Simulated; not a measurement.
Reaction: HSeF (selenohypofluorous acid, SMILES [SeH]F) → HSe (SMILES [SeH], doublet) + F (doublet) (the F-Se bond breaks)
Each species at its own B3LYP-D3(BJ)/def2-TZVP minimum.

Total energies in hartree. Radicals and triplets start from unrestricted determinants; spin-orbit coupling is neglected. Cores are frozen in correlated methods (noble-gas shells, and filled d and f shells in the p block). No relativity.

```csv
species,HF/cc-pVTZ,CCSD(T)/cc-pVTZ,HF/cc-pVQZ,CCSD(T)/cc-pVQZ,CCSDT(Q)/cc-pVQZ
1: HSeF (SMILES F[SeH]),-2499.91167,-2500.35448,-2499.92617,-2500.40724,-2500.40861
"2: HSe (SMILES [SeH], doublet)",-2400.45463,-2400.61412,-2400.45803,-2400.62962,-2400.63055
3: F (doublet),-99.40552,-99.62036,-99.41377,-99.65026,-99.65054
```

Task: Work out the bond dissociation energy (0 K, harmonic B3LYP-D3(BJ) zero-point energies) in kcal/mol: take Hartree-Fock from cc-pVQZ, extrapolate the CCSD(T) correlation energy as X^-3 (X = 3, 4), and add CCSDT(Q) - CCSD(T) in cc-pVQZ. The further terms named in the bracket sum to -0.00339 hartree. 1 hartree = 627.51 kcal/mol.

Result: 
Species 1: correlation (64·(-0.48107) - 27·(-0.44281))/37 = -0.50899; step -0.00137; E1 = -2499.92617 + (-0.50899) + (-0.00137) = -2500.43653
Species 2: correlation (64·(-0.17159) - 27·(-0.15949))/37 = -0.18042; step -0.00093; E2 = -2400.45803 + (-0.18042) + (-0.00093) = -2400.63938
Species 3: correlation (64·(-0.23649) - 27·(-0.21484))/37 = -0.25229; step -0.00028; E3 = -99.41377 + (-0.25229) + (-0.00028) = -99.66634
-1·E1 +1·E2 +1·E3 -0.00339 = 0.12742 hartree = 80.0 kcal/mol.
